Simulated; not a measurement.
Ds I, 110 electrons, occupied as [Rn] 5f14 6d8.75 7s1 7p0.25 (fractional occupations, a model configuration).

All-electron calculation, Dirac Kohn-Sham, exchange-only LDA, spin-unpolarised, spherical densities, point nucleus; open shells fill j = l - 1/2 first. Program: a radial shooting solver on a logarithmic mesh with Libxc functionals.

Energy parts (eV):
| part | energy |
|---|---|
| total | -1228872.80 |
| kinetic | 1755351.17 |
| electron-nucleus | -3407243.12 |
| Hartree | 440582.13 |
| exchange | -17562.97 |

Orbitals (lengths in bohr, moments of r in powers of bohr; <r^-3> diverges for s and p1/2; r(90%) holds 90 % of the orbital's charge):
| orbital | occ. | eigenvalue (eV) | <r^-3> | <r^2> | r(90%) | <r^4> |
|---|---|---|---|---|---|---|
| 1s1/2 | 2 | -183351.1 | - | 0.0001483 | 0.0192 | 6.865e-08 |
| 2s1/2 | 2 | -36923.53 | - | 0.002118 | 0.0670 | 8.358e-06 |
| 2p1/2 | 2 | -35746.16 | - | 0.001385 | 0.0568 | 4.466e-06 |
| 2p3/2 | 4 | -25923.98 | 69020 | 0.002538 | 0.0743 | 0.00001275 |
| 3s1/2 | 2 | -9826.066 | - | 0.01400 | 0.164 | 0.0003018 |
| 3p1/2 | 2 | -9304.064 | - | 0.01232 | 0.156 | 0.0002472 |
| 3p3/2 | 4 | -6938.102 | 18580 | 0.01832 | 0.188 | 0.0005266 |
| 3d3/2 | 4 | -6197.285 | 3365 | 0.01343 | 0.167 | 0.0003180 |
| 3d5/2 | 6 | -5785.808 | 2275 | 0.01495 | 0.175 | 0.0003856 |
| 4s1/2 | 2 | -2768.046 | - | 0.06316 | 0.339 | 0.005712 |
| 4p1/2 | 2 | -2524.155 | - | 0.06170 | 0.338 | 0.005579 |
| 4p3/2 | 4 | -1855.064 | 5393 | 0.08615 | 0.397 | 0.01072 |
| 4d3/2 | 4 | -1497.269 | 952.6 | 0.08203 | 0.394 | 0.01023 |
| 4d5/2 | 6 | -1387.771 | 621.1 | 0.08902 | 0.410 | 0.01198 |
| 4f5/2 | 6 | -917.1911 | 168.0 | 0.07679 | 0.393 | 0.009979 |
| 4f7/2 | 8 | -885.2261 | 152.6 | 0.07987 | 0.400 | 0.01074 |
| 5s1/2 | 2 | -698.8885 | - | 0.2461 | 0.660 | 0.08416 |
| 5p1/2 | 2 | -593.0959 | - | 0.2575 | 0.679 | 0.09353 |
| 5p3/2 | 4 | -403.7225 | 1517 | 0.3575 | 0.800 | 0.1804 |
| 5d3/2 | 4 | -256.0193 | 239.8 | 0.4081 | 0.866 | 0.2449 |
| 5d5/2 | 6 | -229.1323 | 152.8 | 0.4445 | 0.904 | 0.2910 |
| 5f5/2 | 6 | -56.9546 | 29.23 | 0.6506 | 1.13 | 0.7290 |
| 5f7/2 | 8 | -51.5979 | 25.99 | 0.6846 | 1.16 | 0.8131 |
| 6s1/2 | 2 | -117.8952 | - | 1.058 | 1.37 | 1.579 |
| 6p1/2 | 2 | -81.6093 | - | 1.236 | 1.50 | 2.214 |
| 6p3/2 | 4 | -44.7177 | 272.8 | 1.896 | 1.87 | 5.340 |
| 6d3/2 | 4 | -6.7293 | 23.16 | 4.007 | 2.84 | 30.69 |
| 6d5/2 | 4.75 | -4.3094 | 12.94 | 4.999 | 3.21 | 51.39 |
| 7s1/2 | 1 | -7.6349 | - | 7.995 | 3.92 | 103.5 |
| 7p1/2 | 0.25 | -1.8614 | - | 16.56 | 5.85 | 538.3 |
| 7p3/2 | 0 | -0.3040 | 7.415 | 51.28 | 10.6 | 6760 |

The highest occupied level is 7p1/2 at -1.861 eV. Summed over all electrons, <r^2> = 83.04 bohr^2, which gives a Langevin (diamagnetic) susceptibility term of -65.8 x 10^-6 cm^3/mol.

Timing: the calculation behind this took 0.34 s on one thread (processor not recorded).
